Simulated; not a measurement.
Results of a calculation; reference values are marked as such.
Species: Ce I. Configuration: [Xe] 4f1 5d1 6s2. Level of theory: scalar-relativistic Kohn-Sham, SCAN, spin-polarised, spherical densities, finite nucleus; open shells are filled with parallel spins first (spin-orbit coupling, left out, can overturn this in heavy ions); meta-GGA in the generalised Kohn-Sham scheme; Fermi nuclear charge, rms radius 4.8771 fm (a radial shooting solver on a logarithmic mesh with Libxc functionals).

Normalised radial functions P(r) = r R(r), r in bohr:

r	5s down	6s down
0.001012	0.0345	0.0100
0.001187	0.0395	0.0114
0.001382	0.0447	0.0129
0.001609	0.0506	0.0146
0.001888	0.0575	0.0166
0.002198	0.0646	0.0187
0.002559	0.0725	0.0209
0.003003	0.0814	0.0235
0.003496	0.0904	0.0261
0.00407	0.0998	0.0289
0.004776	0.1100	0.0318
0.00556	0.1196	0.0346
0.006472	0.1287	0.0372
0.007595	0.1372	0.0397
0.008842	0.1434	0.0415
0.01029	0.1471	0.0425
0.01208	0.1468	0.0424
0.01406	0.1416	0.0409
0.01637	0.1301	0.0376
0.01921	0.1099	0.0317
0.02237	0.0819	0.0237
0.02604	0.0449	0.0130
0.03056	-0.0035	-0.0010
0.03557	-0.0564	-0.0163
0.04141	-0.1126	-0.0326
0.0486	-0.1692	-0.0489
0.05657	-0.2124	-0.0614
0.06586	-0.2357	-0.0681
0.07729	-0.2284	-0.0659
0.08998	-0.1837	-0.0529
0.1047	-0.1000	-0.0286
0.1229	0.0230	0.0070
0.1431	0.1540	0.0449
0.1666	0.2710	0.0785
0.1955	0.3424	0.0988
0.2276	0.3290	0.0943
0.2649	0.2215	0.0624
0.3109	0.0202	0.0034
0.362	-0.2120	-0.0638
0.4214	-0.4141	-0.1210
0.4945	-0.5170	-0.1472
0.5757	-0.4596	-0.1250
0.6702	-0.2458	-0.0566
0.7865	0.0978	0.0475
0.9156	0.4603	0.1498
1.066	0.7582	0.2202
1.251	0.9350	0.2340
1.456	0.9536	0.1793
1.695	0.8451	0.0698
1.989	0.6477	-0.0836
2.316	0.4419	-0.2351
2.696	0.2646	-0.3698
3.164	0.1314	-0.4785
3.683	0.0581	-0.5299
4.288	0.0241	-0.5221
5.032	0.0079	-0.4653
5.858	0.0020	-0.3772
6.819	0.0004	-0.2743
8.003	0.0001	-0.1731
9.316	0.0000	-0.0967
10.85	0.0000	-0.0469
12.73	0.0000	-0.0185
14.82	0.0000	-0.0065

5s down: eigenvalue -41.434 eV, 4 radial nodes at r = 0.0302, 0.120, 0.315, 0.754 bohr, <r> = 1.52 bohr, 90 % of the charge inside 2.19 bohr. 6s down: eigenvalue -3.554 eV, 5 radial nodes at r = 0.0302, 0.119, 0.313, 0.734, 1.83 bohr, <r> = 4.58 bohr, 90 % of the charge inside 6.72 bohr.

Empty levels of this run are not shown, since the potential may be unsettled where no density lies.

The calculation behind this needed 0.74 s of wall time on one thread (processor not recorded).
